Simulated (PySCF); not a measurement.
**State search for AtN**

Unrestricted PBE0; basis At def2-SVP with ECP60, N def2-SVP; scalar-relativistic core potentials; PySCF 2.14. Outer shells of the fragments: At 5d10 6s2 6p5; N 2s2 2p3.

Followed along the bond (rough minima from three points):

```
2Ms+1    unpaired  ⟨S²⟩ at the start  R at minimum (Å)  Te (eV)
    3        π ↑↑               2.02              2.12     0.00
    1        π ↑↓               1.00              2.10     0.52
    5  σ ↑, π ↑↑↑               6.01  none in the scan   ≤ 3.09
```

Solutions found at the starting distance of 2.080 Å, counted from the lowest of them; the search is not exhaustive and high or unbound solutions are not listed, so other states can lie among these:

```csv
2Ms+1,unpaired,term,E (eV),⟨S²⟩,⟨Lz²⟩,μ (D)
3,π ↑↑,³Σ⁻,0.00,2.02,0.00,-2.03
1,π ↑↓,mixed,0.51,1.00,2.01,-2.22
1,none,mixed,1.88,0.00,2.00,-2.82
3,"σ ↑, π ↑",mixed,3.32,2.45,1.00,-1.13
3,"σ ↑, π ↑",³Π,3.71,2.01,1.00,-2.75
1,"σ ↓, π ↑",mixed,3.71,1.36,1.00,-1.27
```

A term symbol is given only where ⟨S²⟩ and ⟨Lz²⟩ are close to those of a pure state; real π, δ and φ orbitals otherwise mix terms. A positive dipole means At(−)N(+).

These are scalar-relativistic numbers at best; spin–orbit coupling would shift them, the dissociation energy most. Counting both spins, an empty level lies below a filled one in some of these solutions, because spin and occupation are held.

Time and hardware: the PySCF run behind this (2 atoms in its input) took 6.8 s on one thread of AMD EPYC 9R14 (Zen 4). The host was shared with other jobs.
